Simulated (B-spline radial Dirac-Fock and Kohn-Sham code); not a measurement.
Level of theory: independent-particle rates on relativistic LDA orbitals of the hole state (multipoles up to L = 3, Coulomb Auger matrix elements, transition energies from Dirac-Fock); an atomic code on a B-spline grid. Free neutral atoms.

Question: Order these holes by fluorescence yield, smallest first.
A. B K (1s)
B. Sg M5 (3d5/2)
C. Hg K (1s)
D. At L2 (2p1/2)
E. Pm L2 (2p1/2)

Answer: A (0.000834), B (0.0771), E (0.144), D (0.426), C (0.968).

Values without a named source are computed, but for edge energies of neutral atoms, which are taken from tables.
